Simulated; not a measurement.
Rn2+, configuration [Hg] 6p4 (the NIST ground configuration). Method: Dirac Kohn-Sham, relativistic LDA (MacDonald-Vosko exchange, VWN5 correlation), spin-unpolarised, spherical densities, finite nucleus; open shells fill j = l - 1/2 first; Fermi nuclear charge, rms radius 5.6915 fm; computed with a radial shooting solver on a logarithmic mesh with Libxc functionals.

Spin-orbit splittings of the eigenvalues, e(l+1/2) - e(l-1/2), with zeta = 2 splitting/(2l+1) and mean radii in bohr:

| shell | occ. | splitting (eV) | zeta (eV) | <r> j=l-1/2 | <r> j=l+1/2 |
|---|---|---|---|---|---|
| 2p | 6 | 2710 | 1807 | 0.05125 | 0.06063 |
| 3p | 6 | 613.7 | 409.1 | 0.1538 | 0.1708 |
| 3d | 10 | 129.3 | 51.73 | 0.1477 | 0.1529 |
| 4p | 6 | 154.6 | 103.1 | 0.3573 | 0.3926 |
| 4d | 10 | 28.98 | 11.59 | 0.3930 | 0.4040 |
| 4f | 14 | 7.036 | 2.010 | 0.4044 | 0.4102 |
| 5p | 6 | 32.62 | 21.75 | 0.8123 | 0.8965 |
| 5d | 10 | ? | ? | 1.056 | 1.090 |
| 6p | 4 | 4.367 | 2.911 | 2.082 | 2.325 |

Estimate the 5d splitting.

Answer. 4.447 eV (zeta = 1.779 eV).

Cost: the run behind this needed 0.19 s (wall time) on one thread (processor not recorded).
